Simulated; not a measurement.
All-electron atom: Yb II in [Xe] 4f12 6s1.5 6p1.5 (fractional occupations, a model configuration). Calculated with a radial shooting solver on a logarithmic mesh with Libxc functionals: scalar-relativistic Kohn-Sham, SCAN, spin-unpolarised, spherical densities, finite nucleus; meta-GGA in the generalised Kohn-Sham scheme; Fermi nuclear charge, rms radius 5.3108 fm.

X-ray form factor f0, the Fourier transform of the density (f0(0) = 69):

sin(theta)/lambda (1/angstrom)  f0 (electrons)
0.05                                    67.791
0.1                                     64.938
0.15                                    61.657
0.2                                     58.420
0.25                                    55.205
0.3                                     51.983
0.4                                     45.795
0.5                                     40.380
0.6                                     35.828
0.8                                     28.704
1                                       23.527
1.25                                    19.202
1.5                                     16.507
2                                       13.016

Cost: the run behind this took 0.24 s (wall time) on one thread (processor not recorded).
